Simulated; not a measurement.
Reactions of CH3FMoO2, SMILES `[CH3][Mo](=[O])(=[O])[F]`.

Computed with an electronic-structure code on PBE0-D4/def2-TZVP structures; ΔE is electronic, products minus reactants. CCSD(T)/CBS is the MP2 limit (def2-TZVPP, def2-QZVPP) plus CCSD(T) − MP2 in def2-TZVPP, frozen cores. This one scheme is used for every species. Elements past krypton have def2 core potentials. For Ga, Ge, In, Mo outer-core shells are correlated without core-valence functions, which leaves a few kJ/mol of doubt a bond. Scalar relativity is left out up to krypton. Each species was taken in one conformer, which may not be the lowest.

```csv
reaction,MP2/CBS(def2) (kcal/mol)
`[CH3][Mo](=[O])(=[O])[F]` + `CO[SiH3]` → `C[O][Mo](=[O])(=[O])[F]` + `C[SiH3]`,-6.2
`[CH3][Mo](=[O])(=[O])[F]` + `C#C[SiH](F)Cl` → `[O]=[Mo](=[O])([F])[F]` + `C#C[SiH](C)Cl`,3.4
`[CH3][Mo](=[O])(=[O])[F]` + `[OH][GeH]([OH])[SiH3]` → `[CH3][Mo](=[O])(=[O])[OH]` + `[OH][GeH]([F])[SiH3]`,-3.3
`[CH3][Mo](=[O])(=[O])[F]` + `CC(N)=O` → `[CH3][Mo]([NH2])(=[O])=[O]` + `CC(=O)F`,16.9
`[CH3][Mo](=[O])(=[O])[F]` + `F[Si]Cl` → `[CH3][Mo](=[O])(=[O])[Cl]` + `F[Si]F`,-18.9
`[CH3][Mo](=[O])(=[O])[F]` + `[CH3][Ga]([OH])[OH]` → `[O]=[Mo](=[O])([OH])[F]` + `[CH3][Ga]([CH3])[OH]`,-6.1
`[CH3][Mo](=[O])(=[O])[F]` + `[F][In]([Cl])[Cl]` → `[O]=[Mo](=[O])([F])[Cl]` + `[CH3][In]([F])[Cl]`,-11.7
```

Problem. Give the CCSD(T)/CBS values in the same order. (Estimate.)

Solution. Computed: -5.0, 4.9, -3.4, 15.8, -15.1, -5.1, -6.2 kcal/mol.

Largest T1 diagnostic: 0.025, for `[CH3][Mo](=[O])(=[O])[OH]`.

Wall times of runs on species here (3 to 11 atoms): PBE0-D4/def2-TZVPP single point (22 runs), 0.65 to 11 s each; PBE0-D4/def2-TZVP vibrational analysis (21 runs), 4.3 s to 2.7 min each. They ran on 2 to 4 threads of various AMD EPYC, Arm Neoverse and Intel Xeon processors (where recorded). Some hosts were shared, so the times are rough. The program was a development build.
